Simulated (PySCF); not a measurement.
B(F)(Cl)2(NH3) (BCl₂FH₃N), SMILES ClB(Cl)F.N (of its parts, which are bonded in the computed structure), neutral, multiplicity 1.

Coordinates come from a B3LYP-D3(BJ)/def2-SVP optimisation. The structure was generated by enumeration; whether it is a known compound was not checked.

Two levels are set side by side: TDDFT-PBE/def2-SVPD (PySCF) and TDDFT-LC-ωPBE/def2-SVPD (PySCF). Vertical, same geometry. The lowest singlet is HOMO→LUMO 100 % with PBE and HOMO→LUMO 87 % with the other functional; states are paired by order. Differences are taken from unrounded values.

| quantity | TDDFT-PBE |
|---|---|
| lowest singlet excitation (eV) | 5.51 |
| lowest triplet excitation (TDA) (eV) | 5.47 |
| first bright state (f over 0.05) (eV) | 6.19 |
| its oscillator strength | 0.05 |

### Question
These are the TDDFT-PBE values. What does TDDFT-LC-ωPBE give? (Estimate from the structure and the level; the computed values follow.)

### Answer

```
quantity                               TDDFT-LC-ωPBE  TDDFT-PBE minus TDDFT-LC-ωPBE
-------------------------------------  -------------  -----------------------------
lowest singlet excitation (eV)                  8.09                          -2.58
lowest triplet excitation (TDA) (eV)            7.97                          -2.50
first bright state (f over 0.05) (eV)           8.63                          -2.44
its oscillator strength                         0.16                          -0.11
```

A lower first singlet is the usual sign of a functional without exact exchange. Differences between two approximate levels are no errors against the true value.

Rough cost on one machine, each run with all the roots and properties that it gave: TDDFT-LC-ωPBE against TDDFT-PBE about 10 times.
